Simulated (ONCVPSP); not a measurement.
Logarithmic derivatives: Gd (Z = 64), ONCV

Gd (Z = 64), optimised norm-conserving Vanderbilt (ONCV), made with ONCVPSP 4.0.1 (PBEsol, fully relativistic). Core [Kr] 4d10 4f7, reference 5s2 5p6 5d1 6s1.5 6p0.5. Waves: 5s+6s: rc 2.45 bohr, ncon 3, nbas 8, qcut 5.3 1/bohr, 2 projectors; 5p+6p: rc 2.30 bohr, ncon 3, nbas 7, qcut 5.1 1/bohr, 2 projectors; 5d: rc 2.75 bohr, ncon 3, nbas 8, qcut 6.2 1/bohr, 2 projectors, debl 1.2 Ha. Local part: polynomial inside 1.85 bohr (lpopt 5, dvloc0 -1 Ha). Core correction: polynomial model core, fcfact 0.2.

Open shells are filled in proportion to 2j + 1.

The phase is arctan(r·R′/R) of the radial function R(r), unwrapped; energies in Ha, scanned from -3 to 5 Ha. A pole is an energy at which the radial function vanishes at the test radius. The pseudo phase is shifted by a multiple of π to meet the all-electron one at the reference energy, and phase errors are pseudo minus all-electron; the curves can meet again beyond the range given. Levels narrower than the energy grid can be missing from the lists of poles.

For each channel, where are the poles, and over which energies does the pseudopotential scatter like the atom?

| channel | radius (bohr) | reference energy (Ha) | poles, all-electron | poles, pseudo | unbroken range about the reference energy with phases within 0.05 rad | phase error 1 Ha above the reference energy (rad) |
| --- | --- | --- | --- | --- | --- | --- |
| s | 2.48 | -0.17 | -1.76, 2.36 | -1.76, 2.17, 3.81 | below 2.6 | -0.003 |
| p3/2 | 2.34 | -0.06 | -0.64, 4.06 | -0.64, 3.74 | below 4.3 | -0.005 |
| p1/2 | 2.34 | -0.07 | -0.88, 3.73 | -0.88, 3.50 | below 4.3 | -0.007 |
| d5/2 | 2.78 | -0.11 | 0.34, 3.45 | 0.34, 3.42 | below 4.8 | -0.000 |
| d3/2 | 2.78 | -0.12 | 0.31, 3.39 | 0.31, 3.37 | below 4.8 | -0.000 |

Phases in the p3/2 channel:

```
E (Ha)  all-electron  pseudo
 -2.98         1.312   1.311
 -2.76         1.291   1.291
 -2.54         1.264   1.264
 -2.32         1.229   1.229
 -2.10         1.177   1.177
 -1.88         1.093   1.093
 -1.66         0.931   0.931
 -1.44         0.504   0.504
 -1.22        -0.587  -0.587
 -1.00        -1.255  -1.255
 -0.78        -1.488  -1.488
 -0.56        -1.607  -1.607
 -0.34        -1.688  -1.688
 -0.12        -1.758  -1.758
  0.10        -1.830  -1.830
  0.32        -1.919  -1.919
  0.54        -2.042  -2.043
  0.76        -2.244  -2.245
  0.98        -2.615  -2.621
  1.20        -3.234  -3.248
  1.42        -3.813  -3.829
  1.64        -4.140  -4.152
  1.86        -4.316  -4.327
  2.08        -4.421  -4.431
  2.30        -4.492  -4.502
  2.52        -4.542  -4.553
  2.74        -4.580  -4.592
  2.96        -4.611  -4.624
  3.18        -4.636  -4.652
  3.40        -4.658  -4.676
  3.62        -4.678  -4.699
  3.84        -4.695  -4.723
  4.06        -4.712  -4.748
  4.28        -4.728  -4.776
  4.50        -4.744  -4.813
  4.72        -4.761  -4.866
  4.94        -4.778  -4.963
```

Run time: the ONCVPSP run behind this took 6.9 s of wall time on one thread (processor not recorded).
